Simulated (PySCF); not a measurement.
Magnetisability: `InChI=1S/C3H8B2ClN/c6-5(4-7)3-1-2-3/h3-4H,1-2,7H2`

Geometry:
```tsv
atom	x (Å)	y (Å)	z (Å)
N1	2.937	0.350	-0.217
B2	2.003	-0.437	0.435
B3	0.432	-0.637	-0.105
Cl4	0.013	-1.969	-1.131
C5	-0.745	0.303	0.299
C6	-1.889	0.584	-0.663
C7	-2.144	-0.246	0.536
H8	2.753	0.850	-1.070
H9	3.884	0.479	0.101
H10	2.385	-0.963	1.421
H11	-0.496	1.145	0.938
H12	-2.277	1.591	-0.696
H13	-1.861	0.092	-1.624
H14	-2.290	-1.308	0.401
H15	-2.710	0.174	1.354
```

The calculation used GIAO B3LYP/pcSseg-1 magnetisability, rotational g tensor and spin-rotation constants, non-relativistic, gas phase in PySCF 2.14.0. Geometry: GFN2-xTB.

Problem. How diamagnetic is it, and how anisotropic?

Solution. Isotropic -1287 × 10⁻³⁰ J/T², or -77.5 × 10⁻⁶ cm³/mol; principal values -1361, -1334, -1166 × 10⁻³⁰ J/T², anisotropy 183 × 10⁻³⁰ J/T² (root of half the summed squared differences of the principal values). The susceptibility is in cgs units.

Problem. Split it along the inertial axes a, b, c into diamagnetic and paramagnetic parts about the centre of mass, with the quadrupole moment.

Solution. 
| axis | χ (10⁻⁶ cm³/mol) | diamagnetic (10⁻⁶ cm³/mol) | paramagnetic (10⁻⁶ cm³/mol) | summed x² of all electrons (Å²) | quadrupole Θ (D Å) |
| --- | --- | --- | --- | --- | --- |
| a | -72.5 | -500.8 | 428.3 | 192.4 | +6.86 |
| b | -80.0 | -947.3 | 867.3 | 87.2 | -4.44 |
| c | -80.0 | -1186.2 | 1106.3 | 30.9 | -2.42 |

Anisotropies 2χaa − χbb − χcc = +15.0 and 2χbb − χaa − χcc = -7.6 × 10⁻⁶ cm³/mol. Θ is traceless in Buckingham's convention.

Problem. And the rotational g tensor?

Solution. 
| axis | rotational constant (GHz) | g | nuclear part | electronic part |
| --- | --- | --- | --- | --- |
| a | 2.8932 | -0.0221 | 0.5601 | -0.5822 |
| b | 1.4376 | -0.0014 | 0.5844 | -0.5857 |
| c | 1.0865 | -0.0017 | 0.5630 | -0.5647 |

Asymmetric top; isotopes 11B, 12C, 35Cl, 1H, 14N; no vibrational averaging.

Cost: the PySCF run behind this (15 atoms in its input) needed 40 s of wall time on one thread of Arm Neoverse N1, with a peak memory of 0.75 GiB. The host was shared, so the time is rough.
